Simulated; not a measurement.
Isolated molecules relaxed with PBE0-D4/def2-TZVP; ΔE leaves out vibrations. CCSD(T)/CBS adds triple-zeta CCSD(T) − MP2 to the extrapolated MP2 energy (def2 sets, frozen cores). This one scheme is used for every species. One conformer a species, not always the lowest.

`O[Si]1([O][AlH2])CN1` + NH₃ → `N[Si]1(O)CN1` + `[OH][AlH2]`  (ligand exchange at the Si–O bond)

`O[Si]1([O][AlH2])CN1`:

Cartesian coordinates in Å:
```
O -0.344 1.712 1.579
Si -0.214 0.564 0.426
O 1.090 -0.339 0.728
Al 2.003 -1.595 0.033
C -1.681 0.044 -0.495
N -0.599 0.898 -1.176
H 0.284 1.652 2.301
H 1.257 -2.738 -0.757
H 3.558 -1.554 0.298
H -1.843 -0.920 -0.972
H -2.618 0.561 -0.284
H -0.893 1.716 -1.683
```

NH₃:

Cartesian coordinates in Å:
```
N -0.014 0.205 -0.193
H 0.704 0.386 0.498
H -0.888 0.101 0.307
H 0.197 -0.692 -0.612
```

`N[Si]1(O)CN1`:

Cartesian coordinates in Å:
```
N -0.741 -0.982 -1.325
Si 0.202 -0.084 -0.235
O 1.729 -0.010 -0.821
C -0.251 1.214 0.949
N -0.221 -0.249 1.383
H -0.682 -0.829 -2.318
H -1.659 -1.283 -1.041
H 2.060 -0.810 -1.234
H 0.556 1.839 1.335
H -1.226 1.686 1.059
H 0.233 -0.493 2.247
```

`[OH][AlH2]`:

Cartesian coordinates in Å:
```
O 0.607 0.439 0.959
Al -0.338 0.014 -0.384
H 1.246 -0.148 1.360
H -0.178 -1.423 -1.032
H -1.337 1.118 -0.903
```

| species | CCSD(T)/CBS(def2) energy (Eh) |
| --- | --- |
| `O[Si]1([O][AlH2])CN1` | -777.92919 |
| NH₃ | -56.50880 |
| `N[Si]1(O)CN1` | -515.38119 |
| `[OH][AlH2]` | -319.03157 |

(1) Work out ΔE.

Largest T1 diagnostic among the species: 0.012.

## Answers

(1) ΔE = (-515.38119) + (-319.03157) − (-777.92919) − (-56.50880) = 0.02523 Eh = +66.2 kJ/mol.

From PBE to PBE0 (25 % exact exchange), in def2-TZVPP and without D4, ΔE moves by +3.9 kJ/mol. In def2-TZVPP, CCSD(T) changes the Hartree–Fock value by −7.6 kJ/mol (the triples alone add −0.8 kJ/mol) and MP2 changes it by −9.5 kJ/mol. The D4 term adds +3.3 kJ/mol with B3LYP and +2.2 kJ/mol with PBE0; it sums over pairs of atoms, weighted by their polarisabilities, and B3LYP, whose exchange is more repulsive, gets the larger term.

B3LYP here is the variant with VWN-RPA as its local correlation; programs differ in this.

Wall-clock times of runs on species here (4 to 12 atoms): PBE0-D4/def2-TZVPP single point (4 runs), 0.46 to 4.4 s each on 2 to 4 threads; PBE0-D4/def2-TZVP vibrational analysis (2 runs), 7.5 to 22 s each on 2 threads; PBE0-D4/def2-TZVP relaxation (4 runs), 2.4 s to 2.9 min each on 2 to 4 threads; CCSD(T)/def2-TZVPP single point (4 runs), 1.6 s to 3.3 min each on 2 to 4 threads. They ran on various AMD EPYC, Arm Neoverse and Intel Xeon processors (where recorded). Some hosts were shared with other jobs. The program was a development build.
